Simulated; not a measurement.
The numbers below are computed, except where a source is named.
Po III, configuration [Hg] 6p2. Code: a radial shooting solver on a logarithmic mesh with Libxc functionals. Model: scalar-relativistic Kohn-Sham, XLYP, spin-polarised, spherical densities, finite nucleus; open shells are filled with parallel spins first (spin-orbit coupling, left out, can overturn this in heavy ions); Fermi nuclear charge, rms radius 5.5628 fm.

Unscreened Slater integrals over Kohn-Sham orbitals (hartree). They are taken over the spin-up orbitals. Empty in this configuration: 7s.

| integral | value |
|---|---|
| F0(6p,6p) | 0.36372 |
| F2(6p,6p) | 0.19942 |
| F0(6p,6s) | 0.39963 |
| G1(6p,6s) | 0.24904 |
| F0(6p,5d) | 0.44524 |
| F2(6p,5d) | 0.14349 |
| G1(6p,5d) | 0.052863 |
| G3(6p,5d) | 0.046087 |
| F0(6p,5p) | 0.45726 |
| F2(6p,5p) | 0.11198 |
| G0(6p,5p) | 0.019104 |
| G2(6p,5p) | 0.025965 |
| F0(6p,7s) | 0.23846 |
| G1(6p,7s) | 0.030726 |
| F0(6s,6s) | 0.45487 |
| F0(6s,5d) | 0.53689 |
| G2(6s,5d) | 0.10846 |
| F0(6s,5p) | 0.55787 |
| G1(6s,5p) | 0.044280 |
| F0(6s,7s) | 0.24682 |
| G0(6s,7s) | 0.013821 |
| F0(5d,5d) | 0.76953 |
| F2(5d,5d) | 0.40409 |
| F4(5d,5d) | 0.27110 |
| F0(5d,5p) | 0.85283 |
| F2(5d,5p) | 0.43491 |
| G1(5d,5p) | 0.53323 |
| G3(5d,5p) | 0.33297 |
| F0(5d,7s) | 0.26037 |
| G2(5d,7s) | 0.013729 |
| F0(5p,5p) | 0.97617 |
| F2(5p,5p) | 0.52688 |
| F0(5p,7s) | 0.26432 |
| G1(5p,7s) | 0.0074691 |
| F0(7s,7s) | 0.19957 |

Derived for the open shells (J is the average intra-shell exchange parameter used in DFT+U). 6p: J = F2/5 = 0.03988 hartree.

Cost: the run behind this took 0.36 s on one thread (processor not recorded).
